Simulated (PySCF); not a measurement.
Dipole response of Am⁵⁶⁺ (americium, charge +56)

[Kr] 4d3, high-spin 4F determinant. All numbers are calculated (PySCF 2.14, scalar relativity by spin-free X2C-1e, in an uncontracted even-tempered set (18 s from 8 bohr⁻², ratio 2.5; 14 p from 10 bohr⁻², ratio 2.5; 8 d from 10 bohr⁻², ratio 2.5; 4 f from 44 bohr⁻², ratio 2.7; 3 g from 66 bohr⁻², ratio 2.7)). Coupled (time-dependent) response in atomic units; α is the mean over directions.

| method | mean α (bohr³) | C₆ (like pair) | S(−4) |
| --- | --- | --- | --- |
| PBE0 | 0.01145 | 0.002085 | 3.771e-05 |

S(−4) is the Cauchy moment in α(ω) = α(0) + S(−4) ω² + …

Spin-orbit coupling is absent.

α(iu) at PBE0:

```
u (hartree)  α(iu) (bohr³)
          0        0.01145
       2.00        0.01130
       4.00        0.01088
       8.00       0.009526
       12.0       0.007993
       16.0       0.006641
       20.0       0.005560
       30.0       0.003809
       40.0       0.002848
       60.0       0.001872
        100       0.001087
```

For an ion, C₆ is the dispersion term alone; charge-induced terms of lower order in 1/R come first.

Spin-orbit coupling is strong in this species (close to jj coupling), so the high-spin LS determinant is a model state, not a physical level.
